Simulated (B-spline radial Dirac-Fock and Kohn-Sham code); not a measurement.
# Es⁵⁶⁺: scattering cross sections and density moments

System: einsteinium as Es⁵⁶⁺, configuration [Kr] 4d7.

Calculated with a B-spline atomic structure program, using configuration-average Dirac-Fock orbitals.

| Item | Value |
| --- | --- |
| Sum of ⟨r⟩ | 6.906 bohr |
| Sum of ⟨r²⟩ | 1.701 bohr² |
| Sum of ⟨1/r⟩ | 791.40 per bohr |
| Langevin diamagnetic susceptibility | -1.35 × 10⁻⁶ cm³/mol |
| Lamb shielding (α²/3)Σ⟨1/r⟩ | 14050 ppm |

Coherent scattering is the Thomson cross section weighted by f₀², without anomalous dispersion; incoherent scattering is Klein-Nishina weighted by S. The Lamb formula is the non-relativistic shielding expression. Electron correlation is left out. A dash stands where the photon energy is too low for the impulse approximation behind that column.

```tsv
hν (keV)	coherent (b)	incoherent (b)	incoherent per electron (b)
1	1228	–	–
2	1221	–	–
10	1032	–	–
17.4793	775.3	–	–
30	471.6	7.704	0.179
50	258.5	11.09	0.258
100	93.30	14.12	0.328
200	29.80	14.40	0.335
```
